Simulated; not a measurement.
The numbers below are computed, except where a source is named.
U42+, configuration [Kr] 4d10 4f4.

Code: a radial shooting solver on a logarithmic mesh with Libxc functionals. Model: non-relativistic Kohn-Sham, PBE, spin-polarised, spherical densities, point nucleus; open shells are filled with parallel spins first (spin-orbit coupling, left out, can overturn this in heavy ions); relativity is left out, which matters for an element this heavy.

Energy parts (eV):
part                       energy
total                  -669722.70
kinetic                 669639.88
electron-nucleus      -1497096.76
Hartree                 167632.94
exchange-correlation     -9898.76

Orbitals (lengths in bohr, moments of r in powers of bohr; <r^-3> diverges for s and p1/2; r(max) is where P^2 peaks):
orbital,occ.,eigenvalue (eV),r(max),<r^-3>,<r^2>
1s up,1,-102187.9,0.01091,-,0.0003609
1s down,1,-102187.9,0.01091,-,0.0003609
2s up,1,-19152.06,0.05905,-,0.005542
2s down,1,-19151.51,0.05905,-,0.005541
2p up,3,-18585.08,0.04570,28130,0.004069
2p down,3,-18584.77,0.04570,28130,0.004069
3s up,1,-6090.029,0.1592,-,0.03293
3s down,1,-6081.016,0.1591,-,0.03289
3p up,3,-5817.368,0.1491,6457,0.03002
3p down,3,-5809.262,0.1490,6471,0.02997
3d up,5,-5310.228,0.1163,1171,0.02269
3d down,5,-5304.537,0.1162,1173,0.02264
4s up,1,-2629.825,0.3362,-,0.1330
4s down,1,-2622.147,0.3364,-,0.1333
4p up,3,-2503.868,0.3315,1943,0.1313
4p down,3,-2496.045,0.3317,1932,0.1316
4d up,5,-2273.888,0.3157,335.5,0.1246
4d down,5,-2265.468,0.3160,333.4,0.1251
4f up,4,-1974.030,0.2590,92.11,0.1044
4f down,0,-1963.601,0.2595,91.80,0.1049

The highest occupied level is 4f up at -1974.0 eV. The electron density at the nucleus is 5.618e+05 e/bohr^3. The density falls to 0.001 e/bohr^3 at r = 0.96 bohr. Spin moment in Bohr magnetons: 4. The spin density at the nucleus is -6.24 e/bohr^3 (1s 0.02, 2s -2.61, 3s -13.24, 4s 9.59). Summed over all electrons, <r^2> = 3.230 bohr^2, which gives a Langevin (diamagnetic) susceptibility term of -2.56 x 10^-6 cm^3/mol. Virial ratio -V/T = 2.00012.

Time and hardware: the run behind this took 0.17 s of wall time on one thread (processor not recorded).
